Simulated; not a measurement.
Species: Sg-. Configuration: [Rn] 5f14 6d5 7s2.

All-electron calculation, scalar-relativistic Kohn-Sham, r2SCAN, spin-polarised, spherical densities, finite nucleus; open shells are filled with parallel spins first (spin-orbit coupling, left out, can overturn this in heavy ions); meta-GGA in the generalised Kohn-Sham scheme; Fermi nuclear charge, rms radius 5.97 fm (estimated from 0.836 A^(1/3) + 0.57 fm); hard spherical wall at 2 bohr. Program: a radial shooting solver on a logarithmic mesh with Libxc functionals.

Energy parts (eV):
total: -1100242.13
kinetic: 1397681.79
electron-nucleus: -2890391.54
Hartree: 409363.70
exchange-correlation: -16896.07

Orbitals (lengths in bohr, moments of r in powers of bohr; r(max) is where P^2 peaks):
orbital  occ.  eigenvalue (eV)    r(max)  <1/r>      <r^2>       <r^4>
1s down     1        -165760.4  0.006074  163.2  0.0001702   8.802e-08
1s up       1        -165760.4  0.006074  163.2  0.0001702   8.802e-08
2s up       1        -32813.37   0.03812  38.58   0.002492  0.00001112
2s down     1        -32812.71   0.03812  38.58   0.002492  0.00001112
2p up       3        -25548.81   0.03432  29.09   0.002456  0.00001218
2p down     3        -25548.21   0.03432  29.10   0.002456  0.00001218
3s up       1        -8592.616    0.1093  13.95    0.01608   0.0003924
3s down     1        -8592.504    0.1093  13.95    0.01608   0.0003923
3p up       3        -6632.025    0.1160  11.36    0.01853   0.0005385
3p down     3        -6631.884    0.1160  11.36    0.01853   0.0005384
3d up       5        -5294.009   0.09583  10.31    0.01571   0.0004285
3d down     5        -5293.607   0.09584  10.31    0.01571   0.0004285
4s up       1        -2307.412    0.2424  6.104    0.07226    0.007437
4s down     1        -2306.987    0.2424  6.103    0.07227    0.007439
4p up       3        -1670.254    0.2665  5.120    0.08865     0.01138
4p down     3        -1669.965    0.2665  5.119    0.08864     0.01137
4d up       5        -1158.252    0.2691  4.595    0.09582     0.01394
4d down     5        -1157.835    0.2692  4.595    0.09580     0.01393
4f up       7        -661.6013    0.2288  4.242    0.08862     0.01340
4f down     7        -661.1357    0.2288  4.243    0.08858     0.01339
5s up       1        -489.8509    0.4896  2.836     0.2898      0.1170
5s down     1        -488.3936    0.4895  2.834     0.2903      0.1175
5p up       3        -284.5327    0.5536  2.366     0.3828      0.2085
5p down     3        -283.4149    0.5540  2.361     0.3838      0.2093
5d up       5        -105.3832    0.6139  1.987     0.5154      0.3986
5d down     5        -104.5363    0.6149  1.986     0.5141      0.3943
6s up       1         -12.1387     1.031  1.229      1.253       2.021
6s down     1          -8.9379     1.018  1.250      1.230       1.956
6p up       3          41.6544     1.215  1.073      1.532       2.887
6p down     3          46.6485     1.204  1.087      1.516       2.842
5f up       7          56.5727    0.7210  1.480     0.8629       1.134
5f down     7          58.2610    0.7199  1.496     0.8417       1.080
6d up       5         101.7419     1.360  1.036      1.715       3.595
6d down     0         107.4385     1.358  1.039      1.711       3.582
7s up       1         167.8622     1.559  1.200      1.745       4.081
7s down     1         170.8667     1.556  1.187      1.764       4.137
6f up       0         180.6444     1.483  1.175      1.668       3.759
6f down     0         185.5373     1.481  1.158      1.688       3.809
7p up       0         234.5911     1.614  1.225      1.696       4.003
7p down     0         236.9756     1.612  1.223      1.704       4.026
7d up       0         312.0760     1.654  1.263      1.639       3.861
7d down     0         314.7410     1.652  1.269      1.635       3.847

The highest occupied level is 7s down at 170.87 eV. The configuration is held as typed, so some empty levels lie below it. The spin density at the nucleus is -118.3 e/bohr^3 (1s -1.8, 2s -41.5, 3s 21.5, 4s 53.9, 5s 8.5, 6s -335.5, 7s 176.6). The pressure on the wall is 35700 GPa.

Timing: the calculation behind this needed 0.3 s on one thread (processor not recorded).
